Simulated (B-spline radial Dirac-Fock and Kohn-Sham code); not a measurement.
How the binding energies of Fe⁵⁺ add up

System: iron as Fe⁵⁺, configuration 1s2 2s2 2p6 3s2 3p6 3d3, inside a Watson sphere of charge -5 and radius 2 Å (a model of the Madelung potential; inside it an electron's potential energy is raised by 36.0 eV); nuclear rms radius 3.7377 fm (A = 56).

Level of theory: Dirac-Fock energy differences between relaxed states, corrected for Breit and QED terms; a radial atomic solver. Correlation energy is missing from these numbers. Energies are counted from the vacuum level.

All terms are in eV, carry their sign (relaxation lowers the binding energy) and add up to the binding energy; ⟨r⟩ is the mean radius of the orbital in the initial state.

| subshell | −ε (Koopmans) | relaxation | Breit | self-energy | vacuum polarisation | binding energy | ⟨r⟩ (bohr) |
| --- | --- | --- | --- | --- | --- | --- | --- |
| K | 7230.4 | -35.74 | -7.79 | -3.93 | 0.34 | 7183.2 | 0.058 |
| L1 | 936.9 | -12.85 | -0.51 | -0.39 | 0.03 | 923.2 | 0.265 |
| L2 | 810.8 | -14.45 | -0.88 | 0.05 | 0.00 | 795.5 | 0.233 |
| L3 | 798.2 | -14.25 | -0.56 | 0.02 | 0.00 | 783.4 | 0.236 |
| M1 | 162.2 | -2.08 | -0.06 | -0.06 | 0.00 | ? | 0.783 |
| M2 | 121.2 | -2.03 | -0.10 | 0.01 | 0.00 | 119.0 | 0.809 |
| M3 | 119.4 | -1.98 | -0.05 | 0.00 | 0.00 | 117.3 | 0.817 |
| M4,5 | 62.26 | -1.78 | 0.01 | 0.01 | 0.00 | 60.49 | 0.864 |

Question: Which binding energy belongs in the row of M1?

Answer: 160.0 eV, the sum of the terms in that row (to rounding).

For the deepest level, K (1s), the Breit terms make up -0.108 % of the binding energy, QED -0.050 % and orbital relaxation -0.497 %.

Values without a named source are computed, but for edge energies of neutral atoms, which are taken from tables.
